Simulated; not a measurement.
Start from `[CH3][SnH2][SiH2][InH][Cl]` and change one atom or group to get `[CH3][SnH2][SiH2]N`.

PBE0-D4/def2-TZVP geometries, multiplicity 1. Each molecule was computed in one conformer, which needn't be the lowest.

Elements past krypton have def2 core potentials.

```tsv
property	`[CH3][SnH2][SiH2][InH][Cl]`
HOMO–LUMO gap (PBE0/def2-TZVPP) / eV	5.25
HOMO–LUMO gap (B3LYP/def2-TZVPP) / eV	4.81
HOMO energy (ωB97M-V/def2-TZVPP) / eV	-9.30
LUMO energy (ωB97M-V/def2-TZVPP) / eV	-0.58
size of the dipole moment (B3LYP/def2-TZVPP) / D	2.30
HOMO energy (PBE0/def2-TZVPP) / eV	-7.38
```

Question: What does the change do to each property? (Best estimate.)

Answer: the program gave:
```json
{"property": "HOMO–LUMO gap (PBE0/def2-TZVPP) / eV", "`[CH3][SnH2][SiH2]N`": "6.45", "shift": "1.20"}
{"property": "HOMO–LUMO gap (B3LYP/def2-TZVPP) / eV", "`[CH3][SnH2][SiH2]N`": "6.04", "shift": "1.23"}
{"property": "HOMO energy (ωB97M-V/def2-TZVPP) / eV", "`[CH3][SnH2][SiH2]N`": "-8.75", "shift": "0.55"}
{"property": "LUMO energy (ωB97M-V/def2-TZVPP) / eV", "`[CH3][SnH2][SiH2]N`": "1.25", "shift": "1.83"}
{"property": "size of the dipole moment (B3LYP/def2-TZVPP) / D", "`[CH3][SnH2][SiH2]N`": "1.68", "shift": "-0.62"}
{"property": "HOMO energy (PBE0/def2-TZVPP) / eV", "`[CH3][SnH2][SiH2]N`": "-6.69", "shift": "0.69"}
```

With PBE0 the HOMO rises by 0.69 eV and the LUMO rises by 1.89 eV, so the gap widens by about 1.20 eV. PBE moves the HOMO by 0.81 eV and ωB97M-V by 0.55 eV. Dipoles are sizes alone; their direction can turn.

B3LYP here is the variant with VWN-RPA as its local correlation; programs differ in this.

Positive LUMOs are unbound, so they and the gaps depend on the basis.

Wall times of runs on species here (13 atoms): PBE0-D4/def2-TZVPP single point (2 runs), 2.3 to 4.4 s each on 2 to 4 threads, plus one NVIDIA H100 GPU for one of the runs; PBE0-D4/def2-TZVP vibrational analysis, 2.5 min on one NVIDIA H100 GPU, with 2 threads. They ran on AMD EPYC 7R13 or Arm Neoverse V1. The hosts and some GPUs were shared, and the program was a development build.
